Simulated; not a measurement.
One change: `[CH3][GaH][NH]CF` becomes `C=CNCF`.

PBE0-D4/def2-TZVP geometries, multiplicity 1. Each molecule was computed in one conformer, which needn't be the lowest.

Scalar relativity is left out up to krypton.

```
                                          property  `[CH3][GaH][NH]CF`
                LUMO energy (PBE0/def2-TZVPP) / eV               -0.74
               HOMO–LUMO gap (PBE/def2-TZVPP) / eV                4.72
  size of the dipole moment (B3LYP/def2-TZVPP) / D                1.72
             HOMO energy (ωB97M-V/def2-TZVPP) / eV               -9.94
               LUMO energy (B3LYP/def2-TZVPP) / eV               -1.02
size of the dipole moment (ωB97M-V/def2-TZVPP) / D                1.73
```

**Question.** Give the same properties after the change, and the shifts. (Best estimate.)

**Answer.** Computed: 
| property | `C=CNCF` | shift |
| --- | --- | --- |
| LUMO energy (PBE0/def2-TZVPP) / eV | 0.63 | 1.37 |
| HOMO–LUMO gap (PBE/def2-TZVPP) / eV | 4.87 | 0.15 |
| size of the dipole moment (B3LYP/def2-TZVPP) / D | 2.17 | 0.45 |
| HOMO energy (ωB97M-V/def2-TZVPP) / eV | -8.61 | 1.33 |
| LUMO energy (B3LYP/def2-TZVPP) / eV | 0.37 | 1.39 |
| size of the dipole moment (ωB97M-V/def2-TZVPP) / D | 2.14 | 0.41 |

With PBE0 the HOMO rises by 1.19 eV and the LUMO rises by 1.37 eV, so the gap widens by about 0.18 eV. PBE moves the HOMO by 0.99 eV and ωB97M-V by 1.33 eV. Dipoles are sizes alone; their direction can turn.

B3LYP here is the variant with VWN-RPA as its local correlation; programs differ in this.

Positive LUMOs are unbound, so they and the gaps depend on the basis.

Wall-clock times of runs on species here (11 to 12 atoms): PBE0-D4/def2-TZVPP single point (2 runs), 1.9 to 3.9 s each; wB97M-V/def2-TZVPP single point (2 runs), 7.5 to 15 s each; PBE0-D4/def2-TZVP relaxation (2 runs), 19 to 38 s each. They ran on 4 threads of Arm Neoverse V1 or Arm Neoverse V2. The hosts were shared, so the times are rough. The program was a development build.
